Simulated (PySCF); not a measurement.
How methods differ on the ionisation energy of Bk(72+)

Bk(72+) [Ar] 3d7 [3d3/2^4 3d5/2^3, M_J = 9/2] → Bk(73+) [Ar] 3d6 [3d3/2^4 3d5/2^2, M_J = 4], as a difference of total energies. Calculation: PySCF 2.14, in an even-tempered Gaussian basis (15 s from 27 bohr⁻², ratio 2.8; 13 p from 35 bohr⁻², ratio 2.8; 8 d from 35 bohr⁻², ratio 2.8; 3 f from 120 bohr⁻², ratio 3); the two-component X2C-1e Hamiltonian. Correlated levels: [Ne] frozen; the 72 highest virtual spinors dropped. "Screened" scales the spin-orbit matrix elements by Boettger's factors to mimic the two-electron term; Breit and QED terms are absent.

```tsv
method	ionisation energy (eV)
GHF (spin-free)	9145.0
GMP2 (spin-free)	9146.0
GHF (screened spin-orbit)	9056.3
GMP2 (screened spin-orbit)	9056.5
```

Breit and QED terms and the two-electron picture change are absent.

The spin-free rows relax to the high-spin LS determinant and lack the spin-orbit shift.

The labels give the starting determinants; with spin-orbit coupling the two ends relaxed to ⟨J²⟩ = 24.75, ⟨L²⟩ = 16.79, ⟨S²⟩ = 2.52 and ⟨J²⟩ = 20.00, ⟨L²⟩ = 14.05, ⟨S²⟩ = 2.76.

For comparison: 9050 ± 70 eV (theoretical estimate listed by NIST; NIST Atomic Spectra Database, ionization energies).
